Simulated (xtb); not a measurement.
Here is a job for xtb.
```
$ xtb mol.xyz --gfn 1 --chrg 2 --uhf 0 --json

# file mol.xyz
5

I     -1.79350000     0.95800000    -0.02460000
C     -0.00220000    -0.21880000     0.00700000
I      1.81210000     0.92210000    -0.03590000
H     -0.00510000    -0.80190000     0.92030000
H     -0.01130000    -0.85940000    -0.86690000
```

Question: What does this run give for the Mulliken partial charges in atom order, total energy?

Answer: 
The Mulliken partial charges in atom order are I1 0.69, C2 0.12, I3 0.69, H4 0.25, H5 0.25. The total energy comes out as -9.710364 Ha. Both are for the singlet set by `--uhf 0` at this fixed geometry. Its frontier levels lie only 0.08 eV apart and are fractionally filled (1.63 and 0.37 electrons) by the electronic temperature, so it need not be the ground state: a triplet may lie lower.
